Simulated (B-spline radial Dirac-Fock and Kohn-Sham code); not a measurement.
Cf²⁺ 3d5/2: cross section and angular parameters

System: Cf²⁺ in the configuration [Rn] 5f10; threshold 4262.3 eV (orbital energy of the model). Method: Dirac-Hartree-Slater photoionisation with a Latter tail; cross sections with all multipoles, angular parameters from the dipole term and its interference with E2. Computed with a radial finite-basis atomic code.

| hν (eV) | σ (kb) | β | γ | δ |
| --- | --- | --- | --- | --- |
| 4560 | 192 | 0.559 | -0.257 | -0.064 |
| 6000 | 89.4 | 1.101 | -0.222 | 0.030 |
| 7400 | 48.2 | 1.218 | 0.142 | 0.078 |
| 8047.8 | 37.4 | 1.239 | 0.306 | 0.094 |
| 9251.7 | 24.3 | 1.252 | 0.586 | 0.118 |
| 11700 | ? | ? | ? | ? |
| 12000 | 10.6 | 1.231 | 1.116 | 0.164 |

Question: Give the values at 11700 eV.

Answer: σ = 11.5 kb, β = 1.235, γ = 1.065, δ = 0.159.
